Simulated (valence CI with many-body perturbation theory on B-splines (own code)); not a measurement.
The numbers below are computed, except where a source is named.
# Ladder of approximations for Ra73+

Method: relativistic CI+MBPT: five valence electrons over a frozen Dirac-Fock core [Ne], radial functions for each j: 9 s, 9 p, 8 d, 6 f, 3 g, 1 h, with the one-electron correlation potential Σ1 (screened to all orders), the two-electron term Σ2, the three-electron term Σ3, Breit, model QED; selected single and double excitations, second order for the rest (own B-spline code, finite nucleus).

The last digits are not significant, and no measured levels were compared; by estimate large intervals hold to a few tenths of a per cent, small ones and those within an open d or f shell to about a per cent. Among the levels kept, up to 620 cm⁻¹ of a level comes from second order outside the variational space, and about a tenth of that is noise between levels of different J, which matters for small intervals.

Each rung adds one term. CI alone is the Dirac-Coulomb CI over the frozen core; QED comes last and gives the full result, which names the levels. Energies are above (3s^2 3p1/2^2 3p3/2) J=3/2 on the same rung, in eV.

Levels are named by their leading jj configuration (3d3/2^4 stands for four electrons in 3d with j = 3/2), which in mixed levels can hold well under half, so a name can repeat and another be missing. Letters in brackets count levels of one name in rising energy.

```csv
Level,CI alone,Σ1,Σ2,Σ3,Breit,QED,Full
(3s^2 3p1/2^2 3d3/2) J=3/2,291.1,-0.30,-0.34,-0.20,-0.81,-2.00,287.5
(3s^2 3p1/2^2 3d5/2) J=5/2,493.9,-0.06,-0.52,-0.30,-5.27,-1.55,486.2
(3s^2 3p1/2 3p3/2^2) J=3/2,819.1,+0.31,+0.31,+0.01,-9.35,+0.54,810.9
(3s^2 3p1/2 3p3/2^2) J=5/2,834.2,+0.31,+0.27,-0.02,-10.45,+0.53,824.8
(3s^2 3p1/2 3p3/2^2) J=1/2,852.3,+0.31,+0.22,-0.05,-9.00,+0.52,844.3
(3s 3p1/2^2 3p3/2^2) J=5/2,1054.1,-0.01,+0.11,+0.13,-3.12,-7.45,1043.7
(3s 3p1/2^2 3p3/2^2) J=3/2,1086.7,0.00,-0.07,+0.03,-5.64,-4.84,1076.2
(3s 3p1/2^2 3p3/2^2) J=1/2,1091.8,0.00,-0.02,+0.06,-3.02,-6.49,1082.3
(3s^2 3p1/2 3p3/2 3d3/2) J=5/2 [a],1107.0,+0.01,-0.04,-0.14,-11.33,-1.51,1094.0
(3s^2 3p1/2 3p3/2 3d3/2) J=1/2 [a],1110.5,+0.01,-0.04,-0.14,-9.77,-1.68,1098.9
(3s^2 3p1/2 3p3/2 3d3/2) J=3/2 [a],1112.6,+0.01,-0.13,-0.14,-9.60,-2.45,1100.3
(3s^2 3p1/2 3p3/2 3d3/2) J=7/2,1123.1,+0.01,-0.03,-0.19,-12.57,-1.45,1108.9
(3s^2 3p1/2 3p3/2 3d3/2) J=5/2 [b],1161.0,+0.01,-0.56,-0.32,-10.65,-1.71,1147.8
(3s^2 3p1/2 3p3/2 3d3/2) J=1/2 [b],1175.5,+0.01,-0.74,-0.30,-8.58,-2.54,1163.4
(3s^2 3p1/2 3p3/2 3d3/2) J=3/2 [b],1179.4,+0.01,-0.98,-0.30,-7.99,-3.47,1166.7
(3s^2 3p1/2 3p3/2 3d5/2) J=7/2 [a],1291.1,+0.26,+0.01,-0.16,-14.68,-1.00,1275.6
(3s^2 3p1/2 3p3/2 3d5/2) J=9/2,1308.7,+0.26,+0.01,-0.22,-16.71,-1.00,1291.1
(3s^2 3p1/2 3p3/2 3d5/2) J=3/2 [a],1308.2,+0.26,-0.23,-0.22,-14.28,-1.07,1292.7
(3s^2 3p1/2 3p3/2 3d5/2) J=5/2 [a],1313.5,+0.26,-0.18,-0.25,-15.42,-1.02,1296.9
```

The middle columns are the shifts that each term adds.

Task: How does the ionisation energy move along the ladder, and which term matters most?

Result: CI alone 9208.3, + Σ1 9209.3, + Σ2 9209.5, + Σ3 9209.0, + Breit 9199.8, + QED 9198.3 eV. The largest step is Breit, -9.1 eV. NIST lists 9200 ± 90 eV (theoretical).

The calculation behind this took 5.6 min on one thread of AMD EPYC 7R43 (Zen 3). The host was shared with other jobs.
